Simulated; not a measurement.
Values are calculated unless marked as measured or tabulated.
Kinetic energies: the exact non-interacting value of the Kohn-Sham orbitals and orbital-free approximations, in hartree. Species: P4+ [Ne] 3s1; Sb4+ [Kr] 4d10 5s1; Lr+ [Rn] 5f14 7s2; Cd [Kr] 4d10 5s2. Level of theory: non-relativistic Kohn-Sham, exchange-only B88, spin-polarised, spherical densities, point nucleus (a radial shooting solver on a logarithmic mesh with Libxc functionals). Every spin shell is full or empty, so the densities are truly spherical. Functionals are evaluated on that one density, not self-consistently.

| functional | P4+ | Sb4+ | Lr+ | Cd |
|---|---|---|---|---|
| exact | 336.725 | 6310.20 | 33558.1 | 5465.19 |
| Thomas-Fermi | 311.79 | 5978.1 | 32134 | 5172.7 |
| von Weizsacker | 211.73 | 2607.2 | 10906 | 2301.3 |
| TF + vW/9 | 335.31 | 6267.8 | 33346 | 5428.4 |
| TF + vW/5 | 354.13 | 6499.6 | 34316 | 5633.0 |
| LC94 | 337.51 | 6314.7 | 33572 | 5469.3 |
| Perdew 92 | 335.36 | 6268.4 | 33348 | 5428.9 |
| Thakkar | 336.90 | 6273.9 | 33277 | 5435.1 |
| LKT | 445.00 | 7513.4 | 38417 | 6530.2 |
| PG1 | 424.96 | 7255.5 | 37336 | 6302.4 |

Time and hardware: 4 timed runs behind this needed 0.16 to 0.51 s of wall time each, on one thread (processor not recorded).
